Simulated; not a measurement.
Species: the radium ion Ra3+. Configuration: [Hg] 6p5. Method: scalar-relativistic Kohn-Sham, PBE, spin-polarised, spherical densities, point nucleus; open shells are filled with parallel spins first (spin-orbit coupling, left out, can overturn this in heavy ions); computed with a radial shooting solver on a logarithmic mesh with Libxc functionals.

Unscreened Slater integrals over Kohn-Sham orbitals (hartree). They are taken over the spin-up orbitals.

| integral | value |
|---|---|
| F0(6p,6p) | 0.45144 |
| F2(6p,6p) | 0.24879 |
| F0(6p,6s) | 0.48979 |
| G1(6p,6s) | 0.30959 |
| F0(6p,5d) | 0.54818 |
| F2(6p,5d) | 0.18490 |
| G1(6p,5d) | 0.059567 |
| G3(6p,5d) | 0.055400 |
| F0(6s,6s) | 0.54580 |
| F0(6s,5d) | 0.64138 |
| G2(6s,5d) | 0.11827 |
| F0(5d,5d) | 0.90512 |
| F2(5d,5d) | 0.47965 |
| F4(5d,5d) | 0.32517 |

Derived for the open shells (J is the average intra-shell exchange parameter used in DFT+U). 6p: J = F2/5 = 0.04976 hartree.

Timing: the run behind this took 0.36 s of wall time on one thread (processor not recorded).
